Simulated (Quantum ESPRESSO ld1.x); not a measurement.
Values are calculated unless marked as measured or tabulated.
All-electron atom: the uranium ion U42+ in [Kr] 4d10 4f4 (the NIST ground configuration).

Level of theory: Dirac Kohn-Sham, PW91, spin-unpolarised, spherical densities, point nucleus; open shells are shared between the two j in proportion to 2j + 1 (ld1.x of Quantum ESPRESSO 7.5).

Energy parts (hartree):
| part | energy |
|---|---|
| total | -27019.77 |
| kinetic | 33382.73 |
| electron-nucleus | -66575.09 |
| Hartree | 6581.18 |
| exchange-correlation | -408.59 |

Orbitals (lengths in bohr, moments of r in powers of bohr; <r^-3> diverges for s and p1/2):
[
 {"orbital": "1s1/2", "occ.": "2", "eigenvalue (hartree)": "-4321.8919", "<r>": "0.01364", "<r^-3>": "-"},
 {"orbital": "2s1/2", "occ.": "2", "eigenvalue (hartree)": "-859.5458", "<r>": "0.05648", "<r^-3>": "-"},
 {"orbital": "2p1/2", "occ.": "2", "eigenvalue (hartree)": "-830.9775", "<r>": "0.04575", "<r^-3>": "-"},
 {"orbital": "2p3/2", "occ.": "4", "eigenvalue (hartree)": "-690.1664", "<r>": "0.05598", "<r^-3>": "35340"},
 {"orbital": "3s1/2", "occ.": "2", "eigenvalue (hartree)": "-264.3115", "<r>": "0.1465", "<r^-3>": "-"},
 {"orbital": "3p1/2", "occ.": "2", "eigenvalue (hartree)": "-251.4941", "<r>": "0.1376", "<r^-3>": "-"},
 {"orbital": "3p3/2", "occ.": "4", "eigenvalue (hartree)": "-218.6895", "<r>": "0.1556", "<r^-3>": "8888"},
 {"orbital": "3d3/2", "occ.": "4", "eigenvalue (hartree)": "-198.6523", "<r>": "0.1341", "<r^-3>": "1577"},
 {"orbital": "3d5/2", "occ.": "6", "eigenvalue (hartree)": "-191.9899", "<r>": "0.1394", "<r^-3>": "1215"},
 {"orbital": "4s1/2", "occ.": "2", "eigenvalue (hartree)": "-109.3792", "<r>": "0.3058", "<r^-3>": "-"},
 {"orbital": "4p1/2", "occ.": "2", "eigenvalue (hartree)": "-103.6266", "<r>": "0.3022", "<r^-3>": "-"},
 {"orbital": "4p3/2", "occ.": "4", "eigenvalue (hartree)": "-93.8874", "<r>": "0.3320", "<r^-3>": "2715"},
 {"orbital": "4d3/2", "occ.": "4", "eigenvalue (hartree)": "-84.8928", "<r>": "0.3219", "<r^-3>": "470.3"},
 {"orbital": "4d5/2", "occ.": "6", "eigenvalue (hartree)": "-82.9764", "<r>": "0.3302", "<r^-3>": "356.1"},
 {"orbital": "4f5/2", "occ.": "1.71429", "eigenvalue (hartree)": "-71.8208", "<r>": "0.3036", "<r^-3>": "94.95"},
 {"orbital": "4f7/2", "occ.": "2.28571", "eigenvalue (hartree)": "-71.2559", "<r>": "0.3072", "<r^-3>": "89.44"}
]

The highest occupied level is 4f7/2 at -1939.0 eV. The density falls to 0.001 e/bohr^3 at r = 0.96 bohr. For comparison, the ionisation energy in NIST's Atomic Spectra Database is 1990 eV (theoretical). In exact Kohn-Sham theory the highest level is minus the ionisation energy; the functional's error, spin-orbit coupling or QED terms that a run lacks, the filling of open shells and the uncertainty of a tabulated value can all part the two.

Beside tabulated values, note that spin-unpolarised runs miss the spin-polarisation part of the exchange energy of open shells.

The run behind this took 1.2 s of wall time on one thread (processor not recorded).
